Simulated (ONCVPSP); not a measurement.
## Reading a pseudo-wave (Ac (Z = 89))

Columns: radius, all-electron u(r) and pseudo u(r) of the 6p shell (level -25.87 eV) of actinium in the configuration [Xe] 4f14 5d10 6s2 6p6 6d1 7s1; PBE, scalar-relativistic, ONCV scheme, ONCVPSP 4.0.1.

```
r (bohr)  all-electron  pseudo
   0.168       -0.0439  0.0201
   0.335        0.2276  0.0776
   0.503       -0.2748  0.1667
   0.670       -0.4406  0.2768
   0.838       -0.2286  0.3974
   1.005        0.1134  0.5152
   1.172        0.4266  0.6197
   1.340        0.6533  0.7028
   1.508        0.7860  0.7582
   1.675        0.8408  0.7835
   1.842        0.8391  0.7806
   2.010        0.7993  0.7527
   2.178        0.7370  0.7053
   2.345        0.6639  0.6452
   2.512        0.5876  0.5780
   2.680        0.5126  0.5085
   2.848        0.4424  0.4410
   3.015        0.3789  0.3786
   3.182        0.3224  0.3223
   3.350        0.2724  0.2724
   3.518        0.2291  0.2291
   3.685        0.1921  0.1921
   3.852        0.1605  0.1605
   4.020        0.1335  0.1335
   4.188        0.1108  0.1108
   4.355        0.0918  0.0918
```

How many radial nodes do the two functions have?

The all-electron 6p function has n − l − 1 = 4 (the table is too coarse to show those close to the nucleus); the pseudo-wave has 0, since the states of the same l below it are removed with the core.

At about which radius was the pseudo-wave matched?

3.35 bohr. The columns agree to 0.0005 from 3.02 bohr on; several derivatives are matched, so the curves merge somewhat inside the radius.

Where does each function peak?

Outermost all-electron maximum near 1.68 bohr, pseudo maximum near 1.68 bohr (to the table’s step).

Is the pseudo-wave norm-conserving?

Yes: the ONCV scheme keeps the norm inside the radius equal to the all-electron one, which fixes the energy derivative of the logarithmic derivative at the level.

The ONCVPSP run behind this took 8.3 s on one thread (processor not recorded).
